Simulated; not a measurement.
Reactions of CH8O3Si2 (`CO[SiH](O)O[SiH3]`).

Isolated molecules relaxed with PBE0-D4/def2-TZVP; ΔE leaves out vibrations. CCSD(T)/CBS adds triple-zeta CCSD(T) − MP2 to the extrapolated MP2 energy (def2 sets, frozen cores). This one scheme is used for every species. DFT in def2-TZVPP. For Br, Ga outer-core shells are correlated without core-valence functions, which leaves a few kJ/mol of doubt a bond. Scalar relativity is left out up to krypton. One conformer a species, not always the lowest. Close contacts that the SMILES don't draw, and that count in the energies: S···B 2.15 Å in `CBCS`.

```json
{"reaction": "`CO[SiH](O)O[SiH3]` + `NB(Cl)Br` → `CO[SiH](O)Cl` + `NB(Br)O[SiH3]`", "MP2/CBS(def2) (kJ/mol)": "-20", "PBE-D4 (kJ/mol)": "-24", "CCSD/CBS(def2) (kJ/mol)": "-20", "PBE0-D4 (kJ/mol)": "-23"}
{"reaction": "`CO[SiH](O)O[SiH3]` + `[OH][Ga]([OH])[SH]` → `[OH][Ga]([SH])[O][SiH3]` + `CO[SiH](O)O`", "MP2/CBS(def2) (kJ/mol)": "4", "PBE-D4 (kJ/mol)": "3", "CCSD/CBS(def2) (kJ/mol)": "4", "PBE0-D4 (kJ/mol)": "3"}
{"reaction": "`CO[SiH](O)O[SiH3]` + H₂O → `CO[SiH](O)O` + silanol", "MP2/CBS(def2) (kJ/mol)": "22", "PBE-D4 (kJ/mol)": "15", "CCSD/CBS(def2) (kJ/mol)": "22", "PBE0-D4 (kJ/mol)": "18"}
{"reaction": "`CO[SiH](O)O[SiH3]` → CH₃OH + `O[Si]O[SiH3]`", "MP2/CBS(def2) (kJ/mol)": "273", "PBE-D4 (kJ/mol)": "235", "CCSD/CBS(def2) (kJ/mol)": "262", "PBE0-D4 (kJ/mol)": "257"}
{"reaction": "`CO[SiH](O)O[SiH3]` + `O[SiH2]O[SiH2]F` → `CO[SiH](O)O[SiH2]O` + `F[SiH2]O[SiH3]`", "MP2/CBS(def2) (kJ/mol)": "-5", "PBE-D4 (kJ/mol)": "-5", "CCSD/CBS(def2) (kJ/mol)": "-4", "PBE0-D4 (kJ/mol)": "-5"}
{"reaction": "`CO[SiH](O)O[SiH3]` + NH₃ → `CO[SiH](N)O[SiH3]` + H₂O", "MP2/CBS(def2) (kJ/mol)": "44", "PBE-D4 (kJ/mol)": "43", "CCSD/CBS(def2) (kJ/mol)": "46", "PBE0-D4 (kJ/mol)": "44"}
{"reaction": "`CO[SiH](O)O[SiH3]` + `CCS` → `CCS[SiH3]` + `CO[SiH](O)O`", "MP2/CBS(def2) (kJ/mol)": "45", "PBE-D4 (kJ/mol)": "33", "CCSD/CBS(def2) (kJ/mol)": "52", "PBE0-D4 (kJ/mol)": "38"}
{"reaction": "`CO[SiH](O)O[SiH3]` + `CBCS` → `C[SiH](O)O[SiH3]` + `COBCS`", "MP2/CBS(def2) (kJ/mol)": "-11", "PBE-D4 (kJ/mol)": "-19", "CCSD/CBS(def2) (kJ/mol)": "-20", "PBE0-D4 (kJ/mol)": "-17"}
{"reaction": "`CO[SiH](O)O[SiH3]` + CH₄ → `C[SiH](O)O[SiH3]` + CH₃OH", "MP2/CBS(def2) (kJ/mol)": "120", "PBE-D4 (kJ/mol)": "107", "CCSD/CBS(def2) (kJ/mol)": "119", "PBE0-D4 (kJ/mol)": "111"}
{"reaction": "`CO[SiH](O)O[SiH3]` + H–F → `CO[SiH](F)O[SiH3]` + H₂O", "MP2/CBS(def2) (kJ/mol)": "-43", "PBE-D4 (kJ/mol)": "-43", "CCSD/CBS(def2) (kJ/mol)": "-46", "PBE0-D4 (kJ/mol)": "-42"}
```

Q: Give the CCSD(T)/CBS values in the same order. (An estimate is asked.)

A: The calculation gave: -20, 4, 22, 260, -5, 45, 48, -17, 118, -45 kJ/mol.

Largest T1 diagnostic: 0.014, for `O[Si]O[SiH3]`.

Wall times of runs on species here (2 to 15 atoms): PBE-D4/def2-TZVPP single point (24 runs), 0.2 to 6 s each on 2 to 4 threads, plus one NVIDIA H100 GPU for 5 of the runs; PBE0-D4/def2-TZVPP single point (24 runs), 0.15 to 8 s each on 2 to 4 threads, plus one NVIDIA H100 GPU for 5 of the runs; CCSD(T)/def2-TZVPP single point (24 runs), 0.25 s to 9.5 min each on 2 to 4 threads, plus one NVIDIA H100 GPU for 9 of the runs; PBE0-D4/def2-TZVP relaxation (24 runs), 0.76 s to 2.3 min each on 2 to 4 threads, plus one NVIDIA H100 GPU for 6 of the runs; PBE0-D4/def2-TZVP vibrational analysis (16 runs), 0.8 s to 6.6 min each on 2 to 4 threads. They ran on various AMD EPYC, Arm Neoverse and Intel Xeon processors (where recorded). Some hosts and some GPUs were shared, and the program was a development build.
